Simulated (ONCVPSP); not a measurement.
**Debugging a pseudopotential input (Sb (Z = 51), ONCVPSP 4.0.1)**

Command:

```bash
oncvpsp.x < Sb.dat > Sb.out
```

Input:

```
# ATOM AND REFERENCE CONFIGURATION
# atsym  z   nc   nv     iexc    psfile
  Sb 51.00    9    2  -116133      upf
#
#   n    l    f
    1    0    2.00
    2    0    2.00
    2    1    6.00
    3    0    2.00
    3    1    6.00
    3    2   10.00
    4    0    2.00
    4    1    6.00
    4    2   10.00
    5    0    2.00
    5    1    2.50
#
# PSEUDOPOTENTIAL AND OPTIMIZATION
# lmax
    1
#
#   l,   rc,      ep,       ncon, nbas, qcut
    0    1.65    0.00    4    7    4.30
    1    2.30    0.00    4    7    4.10
#
# LOCAL POTENTIAL
# lloc, lpopt,  rc(5),   dvloc0
    4    1    1.45    2.00
#
# VANDERBILT-KLEINMAN-BYLANDER PROJECTORs
# l, nproj, debl
    0    2    1.20
    1    2    0.90
#
# MODEL CORE CHARGE
# icmod, fcfact, rcfact
    5    0.70    0.00
#
# LOG DERIVATIVE ANALYSIS
# epsh1, epsh2, depsh
   -2.00    5.00    0.02
#
# OUTPUT GRID
# rlmax, drl
    6.00    0.01
#
# TEST CONFIGURATIONS
# ncnf
    4
# nvcnf
#   n    l    f
    2
    5    0    2.00
    5    1    3.00
#
    2
    5    0    2.00
    5    1    2.00
#
    2
    5    0    2.00
    5    1    1.00
#
    2
    5    0    2.00
    5    1    0.00
#
```

This is an input that runs to its end, with one change: model core set to icmod 5, fcfact 0.70, rcfact 0.00. The unchanged file is no sound one. Note: ghosts flagged at negative energy: s at -285.9 eV; GHOST(+) flagged for p at 96.7 eV. A true bound ghost makes a file unfit for plane-wave use.

How does the run end?

The program refuses the input: "test_data: must have 0<= icmod <=4".

```
ONCVPSP  (Optimized Norm-Conservinng Vanderbilt PSeudopotential)
scalar-relativistic version 4.0.1

test_data: must have 0<= icmod <=4
ERROR: test_data found   1 ERROR; stopping
```
